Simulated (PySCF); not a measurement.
Geometry (Å), X unknown:
| atom | x | y | z |
| --- | --- | --- | --- |
| X1 | 0.01 | -0.01 | 0.00 |
| H2 | 1.67 | -0.01 | -0.01 |
| C3 | 0.01 | 1.92 | -0.01 |
| N4 | 0.01 | 3.09 | -0.01 |
| C5 | 0.00 | 4.49 | -0.02 |
| H6 | 0.82 | 4.88 | -0.64 |
| H7 | 0.13 | 4.88 | 1.00 |
| H8 | -0.96 | 4.87 | -0.42 |
| H9 | -1.64 | 0.00 | 0.01 |
| C10 | 0.00 | -1.93 | 0.01 |
| N11 | -0.01 | -3.10 | 0.02 |
| C12 | -0.02 | -4.50 | 0.03 |
| H13 | -0.08 | -4.89 | -1.00 |
| H14 | -0.88 | -4.88 | 0.60 |
| H15 | 0.91 | -4.89 | 0.49 |

Total charge 0, multiplicity 1, PBE0-D3(BJ)/def2-SVP geometry.

GIAO shieldings of the other atoms, PBE0, x2c-TZVPall-2c with free s on X and pcSseg-1 elsewhere, two-component X2C with screened spin–orbit coupling, gas phase (PySCF).

| atoms | spin-free (ppm) | with spin–orbit (ppm) |
| --- | --- | --- |
| N4/N11 | 79.4 | 75.6 |
| C3/C10 | 17.9 | 31.2 |
| C5/C12 | 157.0 | 157.2 |
| H2/H9 | 31.42 | 28.65 |
| H6/H7/H8/H13/H14/H15 | 27.87 | 27.97 |

The difference holds spin–orbit coupling.

Question: What is X, and roughly what is its own shielding with spin–orbit coupling?

Answer: X is platinum (Pt); σ = 8317 ppm at X1. The compound is trans-PtH2(CNMe)2 ([H][Pt]([H])(<-[C-]#[N+]C)<-[C-]#[N+]C, C4H8N2Pt).

Timing: of two timed runs behind this (inputs of 15 atoms), the shorter took 2.9 min of wall time and the longer 10 min, on one thread of Arm Neoverse V1. The hosts were shared with other jobs, which can slow a run.
